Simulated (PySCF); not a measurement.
**Checking a proposed structure**

A compound C5H9NOSi gives the data below (simulated from a calculation) and was assigned the structure `O=C1CC=C([SiH3])CN1`.

¹³C{¹H} NMR (computed): δ 210.3 (CH), 173.7 (CH2), 44.5 (CH), 16.8 (CH2, 2C).

¹H NMR (500 MHz, computed): δ 10.38 (d, 1H), 8.72 (m, 1H), 8.68 (m, 1H), 5.62 (m, 1H), 3.39 (m, 1H), 1.76 (m, 2H), 1.52 (m, 2H).

[PySCF 2.14.0 with density-fitted response routines: shieldings: GIAO PBE0/pcSseg-1; GFN2-xTB structure; equivalent nuclei averaged; no relativistic terms; a single conformation; in vacuum]

Shifts are taken against calculated references (same method and geometry level): TMS for ¹H (σ = 31.72 ppm), ¹³C (σ = 186.93 ppm).

**Question.** Compare with the shifts computed for the proposed structure, pairing carbons in order of shift.

**Answer.** Numbering as in the mapped SMILES `[O:1]=[C:2]1[CH2:3][CH:4]=[C:5]([SiH3:6])[CH2:7][NH:8]1` (H(Xn): hydrogen on atom n).

```tsv
atom	computed for proposal	given list	difference
C2	169.5	210.3	-40.8
C4	150.8	173.7	-22.9
C5	137.2	44.5	+92.7
C7	48.3	16.8	+31.5
C3	40.4	16.8	+23.6
```

The rms difference is 49.7 ppm and the largest +92.7 ppm at C5 (fully substituted alkene carbon). The proposal also would give 5 carbon signals, not 4. The carbon types in order of shift don't match either: C, CH, C, CH2, CH2 for the proposal against CH, CH2, CH, CH2, CH2 in the data. The proposal doesn't fit.

**Question.** Which isomer fits?

**Answer.** SMILES C=N[Si@H]1C[C@H](C=O)C1.

Carbon types of the structure: 2 × CH, 3 × CH2, leaving 1 H on heteroatoms. δC 210.3: aldehyde carbonyl carbon; low-lying n→π* states of the double bond to the heteroatom give a large paramagnetic term (-272 ppm). δC 173.7: C=N carbon. δH 10.38: hydrogen on an aldehyde carbonyl carbon; the formyl region, downfield of aromatic protons. δH 8.72, 8.68: hydrogen on a C=N carbon.

Other isomers checked: CO/C(C#N)=C/[SiH2]C (rms 50.7 ppm); [SiH3]CCc1cocn1 (rms 50.7 ppm).

This is the structure that produced the data.

Shifts are as computed. Against solution values, carbons near 30 ppm lie about +3 ppm off and those near 130 ppm about +5 ppm. Of 1309 compounds with measured shifts, 239 miss one by over three times the rms of a fit or turn the order of signals round; such compounds aren't used in these exercises. No couplings were computed; multiplicities are counted from neighbouring protons, with m where these are inequivalent, close in shift, in a saturated or five-membered ring or joined by F or P, and br s for small geminal =CH2 splittings.

Timing: 4 timed runs behind this (PBE0/pcSseg-1 NMR shielding; inputs of 17 atoms) took 40 to 64 s of wall time each, on one thread of various AMD EPYC and Arm Neoverse processors. The hosts were shared, so the times are rough.
